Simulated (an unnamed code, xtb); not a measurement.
Two isomers of C5H6F2O2

We compare I, `F[C@@H]1O[C@H]2C[C@@H]1[C@H](F)O2`, a singlet, with II, `O=C1OCC[C@@H](F)[C@H]1F`, a singlet. Both are isolated molecules in the gas phase, relaxed with B3LYP/def2-SVP; the shapes shown needn't be the lowest conformers.

I (Å):

```xyz
15

C    -0.5700   -1.2370    0.0888
C    -1.7857    0.6179   -0.3233
C    -1.3843    0.7073    1.1496
C    -0.0457    0.0165    0.8181
C     0.4473    0.9771   -0.2775
F     0.3450   -1.7112   -0.8213
F     0.9366    2.1320    0.2884
O    -1.7233   -0.7851   -0.5741
O    -0.7197    1.2611   -1.0078
H    -0.8186   -2.0802    0.7554
H    -2.7441    1.0098   -0.6786
H    -2.0423    0.1279    1.8115
H    -1.2639    1.7335    1.5195
H     0.6768   -0.1709    1.6211
H     1.2247    0.5782   -0.9433
```

II (Å):

```xyz
15

C     0.3966   -0.7650    1.1312
C    -1.6714    0.5305    1.3490
C    -1.7618    0.6806   -0.1646
C    -0.3575    0.7972   -0.7371
C     0.4194   -0.4580   -0.3769
F     0.2754    1.8892   -0.1578
F     1.7097   -0.3786   -0.8156
O     1.3009   -1.3059    1.6939
O    -0.7743   -0.5120    1.7641
H    -1.3247    1.4748    1.7979
H    -2.6455    0.2759    1.7884
H    -2.2748   -0.1841   -0.6172
H    -2.3487    1.5791   -0.4115
H    -0.3507    0.9495   -1.8293
H    -0.0708   -1.3193   -0.8710
```

Runs give these differences E(II) − E(I): GFN2-xTB +12.60 kcal/mol; HF/STO-3G +27.81 kcal/mol (at GFN2-xTB geometries); r2SCAN-D4/def2-SVP −1.63 kcal/mol (at GFN2-xTB geometries).

Question: Estimate E(II) − E(I) at the level CCSD(T)/def2-SVP + ΔMP2/def2-TZVPP.

Answer: Too close to call at this level: CCSD(T)/def2-SVP + ΔMP2/def2-TZVPP gives E(II) − E(I) = −0.21 kcal/mol.

The same difference at several levels:

| level | geometry | E(II) − E(I) (kcal/mol) | departure from the last row (kcal/mol) | job, with rough time for the two |
| --- | --- | --- | --- | --- |
| GFN2-xTB | GFN2-xTB | +12.60 | +12.81 | optimisation |
| HF/STO-3G | GFN2-xTB | +27.81 | +28.02 | single point, 0.52 s |
| r2SCAN-D4/def2-SVP | GFN2-xTB | −1.63 | −1.42 | single point, 4.8 s |
| B3LYP/def2-SVP | B3LYP/def2-SVP | −5.99 | −5.77 | optimisation, 43 s |
| HF/def2-SVP | B3LYP/def2-SVP | −4.78 | −4.57 | part of the CCSD(T) run |
| MP2/def2-SVP | B3LYP/def2-SVP | −1.74 | −1.53 | part of the CCSD(T) run |
| CCSD(T)/def2-SVP | B3LYP/def2-SVP | −2.10 | −1.88 | single point |
| CCSD(T)/def2-SVP + ΔMP2/def2-TZVPP | B3LYP/def2-SVP | −0.21 |  | single point, 2.8 min |

As drawn, II has 1 C=O in place of 2 C–O. Structure I has 2 5-membered rings, II a 6-membered ring.

The largest departure from CCSD(T)/def2-SVP + ΔMP2/def2-TZVPP is that of HF/STO-3G, 28.02 kcal/mol. The last row adds to CCSD(T) the change of the MP2 difference between the two basis sets, here +1.88 kcal/mol.

With thermal terms from frequencies at re-optimised GFN2-xTB minima (ideal gas, soft modes damped towards free rotors, one conformer each, 298.15 K, 1 atm): the zero-point term adds −1.11 kcal/mol; ΔH is −0.50 and ΔG −2.45 kcal/mol.

The correlated steps freeze 9 core orbitals. Run with the unnamed code, xtb 6.7.1; the last row on 4 threads of Arm Neoverse V1 on a shared host.

Wall-clock times with 15 atoms in the input: unnamed code (10 runs), 0.26 to 74 s each. They ran on 4 threads of Arm Neoverse V1. The times give a sense of scale. The machines were shared with other jobs. The unnamed code was a development build.
